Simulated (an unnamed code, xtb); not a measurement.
## Isomers of C4H6ClNSi in order of energy

11 gas-phase structures of C4H6ClNSi, from a drawn sample of its isomers (lower ones may exist). Each was relaxed with GFN2-xTB:

A. `N[Si@@H]1C=CC(Cl)=C1`, a singlet
B. `N[Si]1(Cl)C=CC=C1`, a singlet
C. `NC1=C[SiH2]C=C1Cl`, a singlet
D. `NC1=CC=C(Cl)[SiH2]1`, a singlet
E. `NC1=C[Si@@H](Cl)C=C1`, a singlet
F. `NC1=C(Cl)[SiH2]C=C1`, a singlet
G. `NC1=CC(Cl)=C[SiH2]1`, a singlet
H. `NC1=CC=C[Si@@H]1Cl`, a singlet
I. `NC1=C[SiH2]C(Cl)=C1`, a singlet
J. `N[Si@@H]1C=CC=C1Cl`, a singlet
K. `NC1=C(Cl)C=C[SiH2]1`, a singlet

**Question.** Estimate their order in r2SCAN-D4/def2-SVP energy at these geometries, lowest first.

**Answer.** Calculated order at r2SCAN-D4/def2-SVP: B (0.0), E (52.1), H (67.2), A (143.8), J (162.6), C (188.1), F (201.8), I (203.0), G (204.0), K (205.0), D (223.8) kJ/mol. Less than 1 kcal/mol parts F and I; I and G; G and K, so the order within those pairs means little.

Energies above the lowest of each column, in kJ/mol; the last columns are at PBE0-D3(BJ)/def2-SVP geometries and were run for some of them only (a dash: not run or not comparable):

| structure | GFN2-xTB | HF/STO-3G | r2SCAN-D4/def2-SVP | PBE0-D3(BJ)/def2-SVP | CCSD(T)/def2-SVP + ΔMP2/def2-TZVPP |
| --- | --- | --- | --- | --- | --- |
| B | 0.0 | 0.0 | 0.0 | 0.0 | 0.0 |
| E | 5.4 | 56.9 | 52.1 | 50.4 | 83.2 |
| H | 13.1 | 67.6 | 67.2 | 64.9 | 105.7 |
| A | 79.4 | 145.8 | 143.8 | – | – |
| J | 86.0 | 161.5 | 162.6 | – | – |
| C | 90.9 | 206.0 | 188.1 | – | – |
| F | 103.4 | 199.4 | 201.8 | – | – |
| I | 98.9 | 211.1 | 203.0 | – | – |
| G | 98.3 | 210.8 | 204.0 | – | – |
| K | 101.6 | 204.8 | 205.0 | – | – |
| D | 110.9 | 209.8 | 223.8 | – | – |

Every level run on B puts it lowest or level with the lowest. Flexible structures stand in one conformer each, not always the lowest. Frequencies (GFN2-xTB) were run for B, E, H alone. The ΔMP2 step shifts differences by up to 21.9 kJ/mol, which makes them less sure. ΔMP2 is the change of the MP2 energy from the smaller to the larger basis.

Over these structures GFN2-xTB departs from r2SCAN-D4/def2-SVP by 27.4 kJ/mol on average once a common shift is removed. The r2SCAN-D4/def2-SVP energy: about 2.1 s on a shared host (unnamed code).

Hardware used for the timed runs behind this: 2 threads of Intel Xeon 6975P-C (Granite Rapids). The machines were shared with other jobs. The unnamed code was a development build.
